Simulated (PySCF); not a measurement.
**A small calculation by hand: dipole moment from atomic charges**

Al(Cl)2(OH)(NH3) (AlCl2H4NO), SMILES N.[OH][Al]([Cl])[Cl] (of its parts, which are bonded in the computed structure), neutral, multiplicity 1. Atoms are numbered in the order given.

```xyz
9

Al    -0.2222    -0.2169     0.0000
Cl     0.0271     0.9082    -1.7959
Cl     0.0271     0.9082     1.7959
O     -1.3360    -1.5236     0.0000
H     -2.2918    -1.4330     0.0000
N      1.4109    -1.3760     0.0000
H      1.0876    -2.3480     0.0000
H      1.9910    -1.2280     0.8294
H      1.9910    -1.2280    -0.8294
```
Charge 0, spin multiplicity 1.

Geometry: r2SCAN-D4/def2-SVP. The structure was generated by enumeration; whether it is a known compound was not checked. Other conformers were not sampled.

Charges (e) from PBE/def2-TZVP run with PySCF:

```tsv
atom	IAO	Mulliken
Al1	0.997	0.455
Cl2	-0.406	-0.299
Cl3	-0.406	-0.299
O4	-0.834	-0.540
H5	0.363	0.308
N6	-0.641	-0.488
H7	0.311	0.294
H8	0.307	0.285
H9	0.307	0.285
```

The dipole moment of the full density is 5.03 D.

**Question.** What dipole moment does each set of point charges give, and which comes closer to that of the density?

**Answer.** 
μ = Σ q r, and 1 e Å = 4.8032 D.
IAO: Σ q r = (0.695, -0.805, 0.000) e Å, |μ| = 5.11 D.
Mulliken: Σ q r = (0.664, -0.979, 0.000) e Å, |μ| = 5.68 D.
IAO comes closer in size. Point charges leave out the atoms' own dipoles (lone pairs, polarised bonds); fits to the potential absorb them, partitions of the density don't.
